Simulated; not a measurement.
Reaction (redistribution): `C[SiH2][O][ZnH]` + `BC([SiH3])[SiH2]Cl` → `B[CH]([SiH3])[ZnH]` + `C[SiH2]O[SiH2]Cl`

Isolated molecules relaxed with PBE0-D4/def2-TZVP; ΔE leaves out vibrations. CCSD(T)/CBS is the MP2 limit (def2-TZVPP, def2-QZVPP) plus CCSD(T) − MP2 in def2-TZVPP, frozen cores. DFT in def2-TZVPP. B3LYP here is the variant with VWN-RPA as its local correlation; programs differ in this. Scalar relativity is left out up to krypton. One conformer a species, not always the lowest.

```
         level  ΔE (kcal/mol)
           PBE          -13.0
         B3LYP          -14.7
MP2/def2-TZVPP          -14.3
MP2/def2-QZVPP          -13.9
```

Question: What does CCSD(T)/CBS give? (Estimate.)

Answer: The calculation gave: -13.8 kcal/mol. The listed levels differ from it by 0.8, -0.9, -0.5, -0.1 kcal/mol.

Largest T1 diagnostic among the species: 0.015.

In def2-TZVPP, CCSD(T) changes the Hartree–Fock value by +1.4 kcal/mol (the triples alone add +0.0 kcal/mol) and MP2 changes it by +1.3 kcal/mol. From PBE to PBE0 (25 % exact exchange), in def2-TZVPP and without D4, ΔE moves by −0.8 kcal/mol.

CCSD(T)/CBS has its own doubt, a few kJ/mol, so smaller differences from it don't rank the levels.

Wall times of runs on species here (10 to 13 atoms): PBE0-D4/def2-TZVPP single point (4 runs), 3.4 to 7.5 s each on 2 to 4 threads; CCSD(T)/def2-TZVPP single point (2 runs), 5.3 to 6.5 min each on 4 threads. They ran on various AMD EPYC and Arm Neoverse processors. The hosts were shared, and the program was a development build.
